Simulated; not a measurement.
Spin states of CH4Si (C=[SiH2]). Each multiplicity (1, 3) was relaxed separately, from its own r2SCANh/def2-TZVP geometry; that of the singlet:

```xyz
6

C     -0.9211    -0.0142     0.0163
Si     0.7766     0.0121    -0.0137
H     -1.4828    -0.9344     0.1092
H     -1.5142     0.8880    -0.0563
H      1.5498     1.2619    -0.1400
H      1.5917    -1.2134     0.0847
```

Charge 0. Energies are electronic, without zero-point terms. Only these multiplicities were tried. The multiplicity alone is fixed; the spatial state is the one that the search reached.

### Question
What spin state does frozen-core CCSD(T)/def2-TZVP (restricted for the singlet, unrestricted otherwise) prefer here?

### Answer
Singlet < triplet. The singlet lies lowest; the triplet follows 37.5 kcal/mol above it.

```json
[
 {"state": "singlet", "ΔE (kcal/mol)": "0.0", "<S²> of the reference": "0.00", "point group": "C2v", "bonding": "same bonds", "Hessian": "minimum"},
 {"state": "triplet", "ΔE (kcal/mol)": "37.5", "<S²> of the reference": "2.01", "point group": "Cs", "bonding": "same bonds", "Hessian": "minimum"}
]
```

- singlet: Bonds (Å): C1–Si2 1.715, C1–H3 1.086, C1–H4 1.086, Si2–H5 1.474, Si2–H6 1.474; angles (°): Si2–C1–H3 122.1, Si2–C1–H4 122.1, H3–C1–H4 115.7, C1–Si2–H5 122.5, C1–Si2–H6 122.5, H5–Si2–H6 114.9.
- triplet: Bonds (Å): C1–Si2 1.853, C1–H3 1.089, C1–H4 1.086, Si2–H5 1.488, Si2–H6 1.488; angles (°): Si2–C1–H3 122.4, Si2–C1–H4 123.0, H3–C1–H4 114.6, C1–Si2–H5 112.0, C1–Si2–H6 112.0, H5–Si2–H6 108.7.

singlet: The log notes that the restricted HF determinant, a minimum among restricted ones, is lowered by spin polarisation, as is common in HF with low-lying triplets, stretched bonds or diradicals.
